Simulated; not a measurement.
Reactions of `CB(N)[SiH3]`.

Calculated with an electronic-structure code (gas phase, PBE0-D4/def2-TZVP geometries, no zero-point term in ΔE). CBS: MP2 limit from def2 TZ/QZ plus the TZ coupled-cluster correction, frozen cores. This one scheme is used for every species, atoms too. DFT in def2-TZVPP. No spin–orbit coupling; open shells (•) take unrestricted orbitals. Spin–orbit coupling would lower the free atoms: a little for B, C, Si. For Ga outer-core shells are correlated without core-valence functions, so the limit isn't a true one: a few kJ/mol of doubt a bond, and 10 to 20 or more in all where bonds break to atoms. Scalar relativity is left out up to krypton. Each species was taken in one conformer, which may not be the lowest.

```json
{"reaction": "`CB(N)[SiH3]` + `[GaH3]` → `C[B](N)[GaH2]` + SiH₄", "CCSD/CBS(def2) (eV)": "-0.02", "r2SCAN-D4 (eV)": "0.06"}
{"reaction": "`CB(N)[SiH3]` → `BCN[SiH3]`", "CCSD/CBS(def2) (eV)": "1.71", "r2SCAN-D4 (eV)": "1.84"}
{"reaction": "`CB(N)[SiH3]` + HCl → `CB([SiH3])Cl` + NH₃", "CCSD/CBS(def2) (eV)": "0.41", "r2SCAN-D4 (eV)": "0.40"}
{"reaction": "`CB(N)[SiH3]` + CH₃OH → `COB(N)[SiH3]` + CH₄", "CCSD/CBS(def2) (eV)": "-1.20", "r2SCAN-D4 (eV)": "-1.26"}
{"reaction": "`CB(N)[SiH3]` + H–F → `CB(F)[SiH3]` + NH₃", "CCSD/CBS(def2) (eV)": "-0.01", "r2SCAN-D4 (eV)": "-0.06"}
{"reaction": "`CB(N)[SiH3]` → B• + C• + 8 H• + N• + Si•", "CCSD/CBS(def2) (eV)": "43.43", "r2SCAN-D4 (eV)": "44.05"}
{"reaction": "`CB(N)[SiH3]` → `CB[SiH2]N`", "CCSD/CBS(def2) (eV)": "1.06", "r2SCAN-D4 (eV)": "1.14"}
```

Problem. Give the CCSD(T)/CBS values in the same order. (Estimate.)

Solution. Computed: -0.02, 1.76, 0.41, -1.20, 0.01, 43.90, 1.09 eV.

Largest T1 diagnostic: 0.014, for B•.

Wall-clock times of runs on species here (2 to 13 atoms): PBE0-D4/def2-TZVPP single point (14 runs), 0.15 to 6.5 s each on 2 to 4 threads; r2SCAN-D4/def2-TZVPP single point (14 runs), 0.5 to 9 s each on 2 to 4 threads; PBE0-D4/def2-TZVP vibrational analysis (13 runs), 1.2 s to 7.9 min each on 2 threads; CCSD(T)/def2-TZVPP single point (14 runs), 0.25 s to 12 min each on 2 to 4 threads. They ran on various AMD EPYC, Arm Neoverse and Intel Xeon processors (where recorded). Some hosts were shared, and the program was a development build.
